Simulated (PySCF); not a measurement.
Ionisation energy of Cm⁷⁵⁺ by level of theory

Cm⁷⁵⁺ [Ar] 3d3 (4F) → Cm⁷⁶⁺ [Ar] 3d2 (3F), as a difference of total energies. Calculation: PySCF 2.14, in an uncontracted even-tempered set (17 s from 25 bohr⁻², ratio 2.5; 13 p from 33 bohr⁻², ratio 2.5; 7 d from 33 bohr⁻², ratio 2.5; 4 f from 120 bohr⁻², ratio 2.7; 3 g from 180 bohr⁻², ratio 2.7); scalar relativity by spin-free X2C-1e. Correlated levels: outer shells: [Ne] frozen; virtual orbitals above 40 to 60 times the deepest correlated orbital energy dropped. The calculations carry no spin-orbit coupling.

| method | ionisation energy (eV) |
| --- | --- |
| UHF | 9692.4 |
| LDA | 9689.2 |
| PBE | 9690.0 |
| PBE0 | 9691.1 |
| r2SCAN | 9693.5 |
| BHandHLYP | 9692.2 |
| M06-2X | 9694.4 |
| MP2 (outer shells) | 9692.5 |
| SCS-MP2 (outer shells) | 9692.2 |

Spin-orbit coupling is strong in these open shells (close to jj coupling). The scalar numbers leave it out and a first-order estimate fails, so it can dominate the gap to the real levels.

Breit and QED terms and the two-electron picture change are absent.

For comparison: 9820 ± 100 eV (theoretical estimate listed by NIST; NIST Atomic Spectra Database, ionization energies).
